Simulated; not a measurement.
Eu XIX, 45 electrons, occupied as [Kr] 4d9. Calculated with a radial shooting solver on a logarithmic mesh with Libxc functionals: scalar-relativistic Kohn-Sham, PBE, spin-polarised, spherical densities, finite nucleus; open shells are filled with parallel spins first (spin-orbit coupling, left out, can overturn this in heavy ions); Fermi nuclear charge, rms radius 5.1115 fm.

Radial electron density D(r) = 4 pi r^2 rho(r):

r (bohr),D(r) (e/bohr),spin D(r)
0.001308,5.990,-0.0000236
0.001676,8.882,-0.0000349
0.002148,13.00,-0.0000508
0.002753,18.70,-0.0000727
0.003528,26.33,-0.000101
0.004485,35.73,-0.000136
0.005747,47.32,-0.000177
0.007364,59.98,-0.000219
0.009437,71.96,-0.000248
0.01209,80.74,-0.000238
0.0155,83.90,-0.000102
0.01986,80.99,0.000443
0.02545,75.52,0.00236
0.03261,74.77,0.00864
0.04179,84.76,0.0274
0.05355,101.9,0.0767
0.06862,111.4,0.187
0.08724,102.7,0.376
0.1118,86.43,0.623
0.1433,86.32,0.760
0.1836,97.23,0.560
0.2352,85.13,0.111
0.3015,50.94,0.0862
0.3863,35.56,1.000
0.495,40.99,2.05
0.6344,33.75,1.94
0.8129,14.57,0.935
1.042,3.059,0.220
1.335,0.2795,0.0224
1.711,0.009064,0.000782

D(r) has 4 maxima, at r = 0.0155, 0.0692, 0.191, 0.515 bohr, and minima at 0.0296, 0.126, 0.386 bohr, inside which lie 1.94, 11.14, 29.05 electrons.

The run behind this needed 0.19 s of wall time on one thread (processor not recorded).
